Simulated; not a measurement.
Reaction (formal exchange of groups at a V–N bond): `[CH3][V]([NH2])(=[O])[F]` + `CC(O)(F)F` → `[CH3][V]([CH3])(=[O])[F]` + `NC(O)(F)F`

Isolated molecules relaxed with PBE0-D4/def2-TZVP; ΔE leaves out vibrations. CBS: MP2 limit from def2 TZ/QZ plus the TZ coupled-cluster correction, frozen cores. Functionals use def2-TZVPP. B3LYP here is the variant with VWN-RPA as its local correlation; programs differ in this. For V outer-core shells are correlated without core-valence functions, which leaves a few kJ/mol of doubt a bond. Scalar relativity is left out up to krypton. One conformer a species, not always the lowest.

```
             level  ΔE (kcal/mol)  difference from CCSD(T)/CBS
            PBE-D4           28.6                         -0.7
         r2SCAN-D4           28.2                         -1.1
          B3LYP-D4           28.7                         -0.6
        r2SCANh-D4           27.7                         -1.6
           ωB97X-V           27.5                         -1.8
              BLYP           29.6                          0.3
           r2SCANh           27.6                         -1.7
             BHLYP           26.8                         -2.5
SCS-MP2/def2-TZVPP           29.9                          0.6
    MP2/def2-QZVPP           31.5                          2.2
       CCSD(T)/CBS           29.3                            0
```

Largest T1 diagnostic among the species: 0.032, so the coupled-cluster value is less sure than usual.

In def2-TZVPP, CCSD(T) changes the Hartree–Fock value by +4.7 kcal/mol (the triples alone add +2.0 kcal/mol) and MP2 changes it by +7.0 kcal/mol. From PBE to PBE0 (25 % exact exchange), in def2-TZVPP and without D4, ΔE moves by −1.4 kcal/mol.

CCSD(T)/CBS has its own doubt, a few kJ/mol and more with outer-core shells, so smaller differences from it don't rank the levels.

Wall times of runs on species here (8 to 11 atoms): PBE-D4/def2-TZVPP single point (4 runs), 2.7 to 5.5 s each; B3LYP-D4/def2-TZVPP single point (4 runs), 3.9 to 11 s each; r2SCAN-D4/def2-TZVPP single point (4 runs), 5 to 11 s each; wB97X-V/def2-TZVPP single point (4 runs), 7.5 to 20 s each; MP2/def2-QZVPP single point (4 runs), 20 to 67 s each; CCSD(T)/def2-TZVPP single point (4 runs), 2.2 to 13 min each. They ran on 2 to 4 threads of Arm Neoverse V1 (where recorded). Some hosts were shared, so the times are rough. The program was a development build.
